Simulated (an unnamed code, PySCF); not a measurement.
C$_{4}$H$_{9}$AlO$_{2}$, singlet, geometry from GFN2-xTB (such geometries of metal compounds can be far from the true shape), with bond 4-2 at 1.8 times its length. Base run: PySCF with CASSCF(6,5)/STO-3G.

PySCF was given this input:
```python
from pyscf import gto, scf, mcscf
import numpy

mol = gto.Mole()
mol.atom = '''
    Al    0.09584662   -0.03032308    0.09560795
    C     0.64880045    1.84707122    0.40928757
    C     0.10456248    2.86954139   -0.23393326
    H     2.05402938    2.19825194    1.72198561
    H     0.40365320    3.89654335   -0.06538029
    H    -0.67401606    2.72250241   -0.96677528
    O     0.88495002   -1.17242718    0.98894685
    C     1.54586508   -2.14597985    1.73860525
    H     1.35901756   -1.98650161    2.80408468
    H     1.19441108   -3.14417275    1.46464856
    H     2.62260700   -2.08899065    1.55678100
    O    -1.09295236   -0.30449259   -1.01722402
    C    -2.09968343   -0.50025736   -1.96287840
    H    -2.33660418   -1.56376331   -2.05301339
    H    -3.00359113    0.03765851   -1.66378595
    H    -1.77421520   -0.12814175   -2.93829662
'''
mol.basis = 'sto-3g'
mol.verbose = 3
mol.build()

mf = scf.RHF(mol)
mf.kernel()
mc = mcscf.CASSCF(mf, 5, 6)
mc.fix_spin_(ss=0.0)
mc.kernel()
occ = numpy.linalg.eigvalsh(mc.fcisolver.make_rdm1(mc.ci, mc.ncas, mc.nelecas))[::-1]
ss = mc.fcisolver.spin_square(mc.ci, mc.ncas, mc.nelecas)[0]
print('natural occupations', occ.round(4), ' <S^2>', round(ss, 4))
```

Programs used: unnamed code, PySCF; a row that names a program was run with it.

Variants of this job, named by their change:

```csv
change,ΔE vs base (mEh),natural occupations,<S^2> of the state
base,0.000,2.00 1.98 1.73 0.27 0.02,0.00
"active space = 8 electrons, 9 orbitals",-81.247,1.98 1.97 1.89 1.73 0.27 0.11 0.02 0.02 0.00,0.00
"code = unnamed; correction = SC-NEVPT2, all electrons",___,-,-
orbitals = fixed (CASCI),54.388,2.00 2.00 1.83 0.17 0.00,0.00
state_average = 2 states,___,-,-
"active space = 4 electrons, 3 orbitals",16.905,2.00 1.73 0.27,0.00
fix_spin_ = off,0.000,2.00 1.98 1.73 0.27 0.02,0.00
"active space = 6 electrons, 4 orbitals",16.585,2.00 2.00 1.73 0.27,0.00
start = MP2 natural orbitals,-31.075,2.00 1.88 1.73 0.27 0.12,0.00
orbitals = fixed (CASCI); correction = SC-NEVPT2,___,2.00 2.00 1.83 0.17 0.00,0.00
correction = SC-NEVPT2,-292.8,2.00 1.98 1.73 0.27 0.02,0.00
```

What belongs in the gaps?


- code = unnamed; correction = SC-NEVPT2, all electrons, ΔE vs base (mEh): -300.1
- state_average = 2 states, ΔE vs base (mEh): -29.407 (negative only because the base run stopped in a higher local minimum, as the start from MP2 natural orbitals shows; averaging cannot bring the lowest state below its best state-specific energy)
- orbitals = fixed (CASCI); correction = SC-NEVPT2, ΔE vs base (mEh): -287.6

Active orbitals are taken around the Fermi level unless the row says otherwise; CASSCF can end in different local minima, and two programs can end on different orbitals. State-averaged rows give the lowest state.
